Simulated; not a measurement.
Results of a calculation; reference values are marked as such.
I2.5+, configuration [Kr] 4d10 5s2 5p(up 2, down 0.5) (fractional occupations, a model configuration). Level of theory: scalar-relativistic Kohn-Sham, r2SCAN, spin-polarised, spherical densities, finite nucleus; meta-GGA in the generalised Kohn-Sham scheme; Fermi nuclear charge, rms radius 4.75 fm (a radial shooting solver on a logarithmic mesh with Libxc functionals).

X-ray form factor f0, the Fourier transform of the density (f0(0) = 50.5):

sin(theta)/lambda (1/angstrom),f0 (electrons)
0.05,49.814
0.1,47.939
0.15,45.312
0.2,42.398
0.25,39.521
0.3,36.830
0.4,32.095
0.5,28.112
0.6,24.826
0.8,20.182
1,17.278
1.25,14.554
1.5,12.101
2,8.216

The run behind this took 0.26 s on one thread (processor not recorded).
